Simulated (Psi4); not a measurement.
BCl3, charge -1, doublet, geometry from GFN2-xTB (a state made from the parent by changing its charge; the spin is typed, not shown lowest) (a gas-phase anion, which may not be bound at this level); HF/def2-SVP run with Psi4.

This input is right and runs as meant.

Input for Psi4:
```
memory 2 GB

molecule {
-1 2
B     0.00409589    0.01392452    0.00870572
Cl    1.75461390   -0.24874663   -0.43087965
Cl   -0.68171649   -0.74958120    1.51644082
Cl   -1.07410209    0.99423238   -1.08812167
}

set {
  basis def2-svp
  reference uhf
}

energy('scf')
print_variables()
```

It converges to -1402.81986 Eh.

Edit:
```diff
 molecule {
--1 2
+-1 4
```

Problem. What does the program do after this edit?

Solution. The multiplicity was typed as 4. The run ends without an error, but with the wrong result: -1402.48280 Eh against -1402.81986 Eh for the correct input (211.5 kcal/mol). Signs: <S^2> 3.77 in place of 0.77.

Edit:
```diff
 molecule {
--1 2
+2 -1
```

Problem. What does the program do after this edit?

Solution. Charge and multiplicity are swapped. The program stops before any SCF cycle: `qcelemental.exceptions.MoleculeFormatError: Unprocessable Molecule remnants under [psi4, xyz, xyz+, psi4+]:`.

Edit:
```diff
   reference uhf
+  scf_type dff
 }
```

Problem. What does the program do after this edit?

Solution. scf_type has a value that isn't offered. The program stops before any SCF cycle: `Fatal Error: DFF is not a valid choice`.

Edit:
```diff
   reference uhf
+  frozen_core df
 }
```

Problem. Predict the outcome of the edited job.

Solution. An option was typed that Psi4 doesn't have. The program stops before any SCF cycle: `Fatal Error: FROZEN_CORE is not a valid option.`.
